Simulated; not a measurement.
Al(OMe)3 (C₃H₉AlO₃). Charge 0, multiplicity 1. Geometry PBE0-D4/def2-SVP, basis def2-TZVP.

| run | HOMO (eV) | LUMO (eV) |
| --- | --- | --- |
| A | -7.63 | -0.50 |
| B | -7.87 | -0.20 |
| C | -6.33 | -1.10 |
| D | -6.24 | -1.03 |
| E | -6.65 | -0.64 |

B3LYP takes the VWN-RPA correlation.

The runs used B3LYP, BLYP, PBE, PBE0, r2SCAN. Estimate which is which.

A B3LYP (20 % exact exchange); B PBE0 (25 % exact exchange); C PBE (0 % exact exchange); D BLYP (0 % exact exchange); E r2SCAN (0 % exact exchange). Exact exchange lowers occupied and raises empty levels; among semilocal functionals meta-GGAs tend to open the gap a little, and such runs are hard to tell apart. The gap grows from 5.20 eV (BLYP) to 7.67 eV (PBE0).

Timing: 5 timed runs behind this took 1.8 to 3.9 s of wall time each (median 2.1 s), on one NVIDIA H100 GPU, with 2 threads of AMD EPYC 7R13. Shared hosts and GPUs; development build.
